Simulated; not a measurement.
Isolated molecules relaxed with PBE0-D4/def2-TZVP; ΔE leaves out vibrations. CCSD(T)/CBS is the MP2 limit (def2-TZVPP, def2-QZVPP) plus CCSD(T) − MP2 in def2-TZVPP, frozen cores. This one scheme is used for every species. DFT in def2-TZVPP. B3LYP here is the variant with VWN-RPA as its local correlation; programs differ in this. def2 core potentials past Kr. For Sb outer-core shells are correlated without core-valence functions, which leaves a few kJ/mol of doubt a bond. One conformer a species, not always the lowest.

Consider the ligand exchange at the Sb–C bond: `C[CH2][SbH][SH]` + NH₃ → `[NH2][SbH][SH]` + ethane.

`C[CH2][SbH][SH]`:

Cartesian coordinates in Å:
```
C 0.938 -0.993 -1.094
C 0.509 -0.341 0.208
Sb -1.518 0.417 0.103
S -1.334 1.951 1.977
H 0.283 -1.824 -1.371
H 1.953 -1.394 -1.020
H 0.931 -0.279 -1.923
H 1.154 0.498 0.476
H 0.528 -1.049 1.039
H -1.086 1.617 -1.041
H -2.358 1.397 2.645
```

NH₃:

Z-matrix (Å, degrees):
```
N
H 1 1.013
H 1 1.013 2 107.1
H 1 1.013 2 107.1 3 -114.5
```

`[NH2][SbH][SH]`:

Z-matrix (Å, degrees):
```
N
Sb 1 2.021
H 1 1.010 2 116.8
H 1 1.011 2 113.7 3 129.8
S 2 2.423 1 98.3 3 72.6
H 2 1.718 1 97.8 3 -16.4
H 5 1.343 2 94.1 1 92.5
```

`CC`:

Z-matrix (Å, degrees):
```
C
C 1 1.519
H 1 1.093 2 111.4
H 1 1.093 2 111.4 3 120.0
H 1 1.093 2 111.4 3 -120.0
H 2 1.093 1 111.4 3 180.0
H 2 1.093 1 111.4 3 -60.0
H 2 1.093 1 111.4 3 60.0
```

```csv
level,ΔE (kJ/mol)
B3LYP-D4,-14.4
ωB97M-V,-12.2
B3LYP,-20.4
SCS-MP2/def2-TZVPP,-8.6
```

What does CCSD(T)/CBS give? (An estimate is asked.)

Computed: -6.5 kJ/mol. The listed levels differ from it by -7.9, -5.7, -13.9, -2.1 kJ/mol.

Largest T1 diagnostic among the species: 0.013.

The D4 term adds +6.1 kJ/mol with B3LYP and +3.5 kJ/mol with PBE0; it sums over pairs of atoms, weighted by their polarisabilities, and B3LYP, whose exchange is more repulsive, gets the larger term. In def2-TZVPP, CCSD(T) changes the Hartree–Fock value by +15.3 kJ/mol (the triples alone add +1.5 kJ/mol) and MP2 changes it by +17.9 kJ/mol.

CCSD(T)/CBS has its own doubt, a few kJ/mol and more with outer-core shells, so smaller differences from it don't rank the levels.

Wall-clock times of runs on species here (4 to 11 atoms): B97M-V/def2-TZVPP single point (3 runs), 1.2 to 11 s each on 2 threads; B3LYP-D4/def2-TZVPP single point (4 runs), 0.83 to 5.5 s each on 2 to 4 threads; wB97M-V/def2-TZVPP single point (4 runs), 1.9 to 14 s each on 2 to 4 threads; PBE0-D4/def2-TZVP vibrational analysis (3 runs), 7.5 s to 1.8 min each on 2 threads; MP2/def2-QZVPP single point (2 runs), 17 to 24 s each on 2 to 4 threads; CCSD(T)/def2-QZVPP single point (2 runs), 10 s to 4.8 min each on 2 threads. They ran on AMD EPYC 7R13 or Arm Neoverse V1 (where recorded). Some hosts were shared with other jobs. The program was a development build.
